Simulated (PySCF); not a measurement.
BeCl2, triplet, at a GFN2-xTB geometry (such geometries of metal compounds can be far from the true shape) (a higher spin typed on purpose: for a closed-shell molecule this is an excited state), atoms displaced at random by about 0.05 Å a coordinate.

PySCF was given this input:
```python
from pyscf import gto, scf, dft
from pyscf.geomopt import geometric_solver

mol = gto.Mole()
mol.atom = '''
    Be    0.87574862   -0.62101974    0.70504696
    Cl    0.83638671    0.36835966   -0.96046692
    Cl   -1.02542285   -0.11261651    0.80202904
'''
mol.basis = '6-31g'
mol.spin = 2
mol.verbose = 3
mol.build()

def method(m):
    mf = dft.UKS(m)
    mf.xc = 'pbe0'
    return mf

conv, mol_eq = geometric_solver.kernel(method(mol), maxsteps=100)
print('optimisation converged:', conv)
print(mol_eq.tostring(format='xyz'))
mf = method(mol_eq)
mf.kernel()
```

Predict the <S^2> from PBE0/6-31G run with PySCF.

2.003

What total energy at the end of the optimisation does PBE0/6-31G give?

-934.7239 Eh

What number of basis functions does PBE0/6-31G give?

35

Give the HOMO energy at the level PBE0/6-31G.

-5.73 eV

Give the dipole moment at the level PBE0/6-31G.

0.38 D

Predict the Mulliken (on the basis functions themselves) charges in atom order from PBE0/6-31G.

Be1 0.31, Cl2 -0.16, Cl3 -0.16

These values belong to the state on which the SCF converged, which isn't shown to be the lowest.
